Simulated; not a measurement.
Problem. Spin polarisation of the 4f10 shell in Dy. Start: [Xe] 4f(up 5, down 5) 6s2; electrons of 4f are moved from spin down to spin up, other shells keep equal spins. Method: scalar-relativistic Kohn-Sham, PBEsol, spin-polarised, spherical densities, finite nucleus; Fermi nuclear charge, rms radius of each element as measured or else 0.836 A^(1/3) + 0.57 fm; computed with a radial shooting solver on a logarithmic mesh with Libxc functionals. Estimate the energy gained and the exchange splitting at a moment of 4 Bohr magnetons.

Solution. At moment 4 the spin-polarisation energy is -2.896 eV and the 4f exchange splitting 2.890 eV, that is 0.722 eV per Bohr magneton; E = -I m^2/4 would give I = 0.724 eV.

Time and hardware: of two timed runs behind this, the shorter needed 0.34 s of wall time and the longer 0.39 s, on one thread (processor not recorded).
